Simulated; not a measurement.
Species: Fm4+. Configuration: [Hg] 5f10 6p5 7p1 (not the ground configuration).

Calculated with a radial shooting solver on a logarithmic mesh with Libxc functionals: scalar-relativistic Kohn-Sham, MS2 meta-GGA, spin-polarised, spherical densities, finite nucleus; open shells are filled with parallel spins first (spin-orbit coupling, left out, can overturn this in heavy ions); meta-GGA in the generalised Kohn-Sham scheme; Fermi nuclear charge, rms radius 5.89 fm (estimated from 0.836 A^(1/3) + 0.57 fm).

Energy parts (eV):
total: -943894.89
kinetic: 1153410.84
electron-nucleus: -2424383.32
Hartree: 341939.88
exchange-correlation: -14862.29

Orbitals (lengths in bohr, moments of r in powers of bohr):
orbital,occ.,eigenvalue (eV),<1/r>
1s up,1,-142694.2,143.8
1s down,1,-142694.1,143.8
2s up,1,-27633.31,33.97
2s down,1,-27633.26,33.97
2p up,3,-22214.70,26.91
2p down,3,-22214.62,26.91
3s up,1,-7204.798,12.40
3s down,1,-7204.291,12.40
3p up,3,-5727.012,10.46
3p down,3,-5726.400,10.46
3d up,5,-4606.152,9.590
3d down,5,-4605.606,9.591
4s up,1,-1965.814,5.433
4s down,1,-1965.448,5.432
4p up,3,-1484.228,4.669
4p down,3,-1483.912,4.669
4d up,5,-1055.991,4.210
4d down,5,-1055.550,4.210
4f up,7,-623.9911,3.869
4f down,7,-623.2586,3.869
5s up,1,-493.8162,2.506
5s down,1,-491.7485,2.510
5p up,3,-340.2907,2.133
5p down,3,-337.7984,2.137
5d up,5,-193.6881,1.799
5d down,5,-190.7962,1.803
6s up,1,-112.4014,1.093
6s down,1,-109.3730,1.089
6p up,3,-74.1337,0.8742
6p down,2,-71.5136,0.8668
5f up,7,-59.2327,1.296
5f down,3,-56.0908,1.294
6d up,0,-40.0686,0.6276
6d down,0,-38.0887,0.6197
7s up,0,-37.6496,0.4804
7s down,0,-35.8966,0.4824
7p up,1,-28.3040,0.3903

The highest occupied level is 7p up at -28.304 eV. The configuration is held as typed, so some empty levels lie below it. The density falls to 0.001 e/bohr^3 at r = 4.21 bohr. The spin density at the nucleus is -23.18 e/bohr^3 (1s -1.97, 2s -1.36, 3s -25.68, 4s 31.04, 5s -57.06, 6s 31.85).

The calculation behind this took 0.43 s of wall time on one thread (processor not recorded).
